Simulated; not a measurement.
Isolated molecules relaxed with PBE0-D4/def2-TZVP; ΔE leaves out vibrations. CBS: MP2 limit from def2 TZ/QZ plus the TZ coupled-cluster correction, frozen cores. DFT in def2-TZVPP. For Ge outer-core shells are correlated without core-valence functions, which leaves a few kJ/mol of doubt a bond. Scalar relativity is left out up to krypton. Each species was taken in one conformer, which may not be the lowest.

Consider the formal exchange of groups at a Ge–Ge bond: `[GeH3][GeH2][SiH2][GeH2][GeH3]` + `NC[SiH3]` → `NC[SiH2][GeH3]` + `[GeH3][SiH2][GeH2][GeH3]`.

`[GeH3][GeH2][SiH2][GeH2][GeH3]`:

Z-matrix (Å, degrees):
```
Ge
Ge 1 2.424
H 1 1.538 2 109.8
H 1 1.538 2 110.0 3 119.2
H 1 1.537 2 111.2 3 -120.3
Si 2 2.379 1 109.9 3 -60.4
H 2 1.540 1 109.8 3 176.8
H 2 1.541 1 108.7 3 59.0
Ge 6 2.379 2 108.1 1 49.0
H 6 1.489 2 109.6 1 -71.5
H 6 1.489 2 110.5 1 169.0
Ge 9 2.424 6 109.9 2 49.0
H 9 1.541 6 109.2 2 -70.2
H 9 1.540 6 111.3 2 170.8
H 12 1.538 9 111.2 6 179.2
H 12 1.538 9 109.7 6 -60.6
H 12 1.538 9 110.1 6 58.6
```

`NC[SiH3]`:

```xyz
10

N    -0.052   -1.443    0.454
C     0.347   -0.396   -0.479
Si   -0.427    1.247    0.022
H     0.287   -1.245    1.387
H     0.329   -2.341    0.184
H    -0.040   -0.643   -1.473
H     1.435   -0.267   -0.596
H    -0.064    1.554    1.434
H    -1.907    1.193   -0.086
H     0.091    2.340   -0.847
```

`NC[SiH2][GeH3]`:

Cartesian coordinates in Å:
```
N -0.057 -1.942 0.123
C 0.448 -1.064 -0.924
Si -0.442 0.601 -0.885
Ge -0.168 1.648 1.237
H 0.385 -2.852 0.084
H 0.126 -1.561 1.043
H 1.537 -0.893 -0.906
H 0.224 -1.514 -1.897
H -1.893 0.422 -1.157
H 0.135 1.494 -1.929
H 1.307 2.019 1.477
H -1.005 2.933 1.350
H -0.597 0.711 2.383
```

`[GeH3][SiH2][GeH2][GeH3]`:

Z-matrix (Å, degrees):
```
Ge
Si 1 2.379
H 1 1.538 2 110.2
H 1 1.538 2 111.5 3 120.6
H 1 1.538 2 109.8 3 -119.1
Ge 2 2.379 1 109.6 3 56.5
H 2 1.489 1 109.9 3 -65.4
H 2 1.489 1 109.2 3 175.9
Ge 6 2.424 2 110.0 1 54.3
H 6 1.541 2 109.5 1 -65.3
H 6 1.541 2 110.9 1 175.8
H 9 1.538 6 109.8 2 -62.6
H 9 1.537 6 111.1 2 177.2
H 9 1.538 6 110.0 2 56.7
```

| level | ΔE (kJ/mol) | difference from CCSD(T)/CBS |
| --- | --- | --- |
| PBE-D4 | 18.4 | -5.0 |
| PBE0-D4 | 20.1 | -3.3 |
| ωB97M-V | 23.5 | 0.1 |
| HF/def2-TZVPP | 21.3 | -2.1 |
| MP2/def2-TZVPP | 28.8 | 5.4 |
| CCSD(T)/def2-TZVPP | 24.3 | 0.9 |
| MP2/def2-QZVPP | 28.0 | 4.6 |
| SCS-MP2/def2-QZVPP | 26.0 | 2.6 |
| MP2/CBS(def2) | 27.9 | 4.5 |
| CCSD/CBS(def2) | 23.0 | -0.4 |
| CCSD(T)/CBS | 23.4 | 0 |

Largest T1 diagnostic among the species: 0.012.

The D4 term adds +5.2 kJ/mol with B3LYP and +3.2 kJ/mol with PBE0; it sums over pairs of atoms, weighted by their polarisabilities, and B3LYP, whose exchange is more repulsive, gets the larger term. In def2-TZVPP, CCSD(T) changes the Hartree–Fock value by +3.0 kJ/mol (the triples alone add +0.4 kJ/mol) and MP2 changes it by +7.5 kJ/mol.

B3LYP here is the variant with VWN-RPA as its local correlation; programs differ in this.

CCSD(T)/CBS has its own doubt, a few kJ/mol and more with outer-core shells, so smaller differences from it don't rank the levels.

Wall times of runs on species here (10 to 17 atoms): PBE-D4/def2-TZVPP single point (4 runs), 1.8 to 3.2 s each on 2 to 6 threads, plus one NVIDIA H100 GPU for 2 of the runs; PBE0-D4/def2-TZVPP single point (4 runs), 1.9 to 4.2 s each on 2 to 6 threads, plus one NVIDIA H100 GPU for 2 of the runs; wB97M-V/def2-TZVPP single point (4 runs), 3.5 to 15 s each on 2 to 6 threads, plus one NVIDIA H100 GPU for 2 of the runs; MP2/def2-QZVPP single point (4 runs), 5.5 to 33 s each on 2 to 6 threads, plus one NVIDIA H100 GPU for 2 of the runs; CCSD(T)/def2-TZVPP single point (4 runs), 9 s to 4.7 min each on 2 to 6 threads, plus one NVIDIA H100 GPU for 2 of the runs; PBE0-D4/def2-TZVP vibrational analysis (2 runs), 81 s to 5.2 min each on 2 to 3 threads, plus one NVIDIA H100 GPU for one of the runs. They ran on Arm Neoverse V1 or Arm Neoverse V2 (where recorded). Some hosts and some GPUs were shared, and the program was a development build.
